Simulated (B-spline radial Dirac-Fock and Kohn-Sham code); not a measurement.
In the model described below, an N2 (4p1/2) vacancy in the Th⁴⁺ ion, configuration [Xe] 4f14 5d10 6s2 6p6, lives for 0.050 fs, which corresponds to a natural width of 13.2 eV. Out of 1000 such holes, about 0.53 decay by emitting a photon, 967 by a Coster-Kronig transition that moves the hole within the N shell, and the rest by ordinary Auger emission. The strongest X-ray line is N2-N4 at 458.6 eV, with 74 % of the radiative rate. The strongest electron group is N2-N4N7 near 38 eV, with 25 % of the non-radiative rate. The Coster-Kronig yields by final subshell (the deeper hole where both stay in the shell) are N3 0.055, N4 0.616, N5 0.133, N6 0.083, N7 0.080. Independent-particle models tend to overestimate Coster-Kronig rates.

Input file task.json (cfg lists n, l and occupation; rrms is the nuclear radius in fm):

```json
{"items": [{
  "Z": 90,
  "q": 4,
  "cfg": [[1, 0, 2], [2, 0, 2], [2, 1, 6], [3, 0, 2], [3, 1, 6], [3, 2, 10], [4, 0, 2], [4, 1, 6], [4, 2, 10], [4, 3, 14], [5, 0, 2], [5, 1, 6], [5, 2, 10], [6, 0, 2], [6, 1, 6]],
  "A": 232,
  "rrms": 5.7848,
  "do": ["binding", "quiet", "decay"],
  "holes": ["K", "L1", "L2", "L3", "M1", "M2", "M3", "M4", "M5", "N1", "N2", "N3", "N4", "N5", "N6", "N7"]
}]}
```

Command: `python xray_run.py task.json out`

Method: independent-particle radiative and Coulomb Auger rates from relativistic LDA hole-state orbitals, with Dirac-Fock energies. Computed with a radial atomic solver.
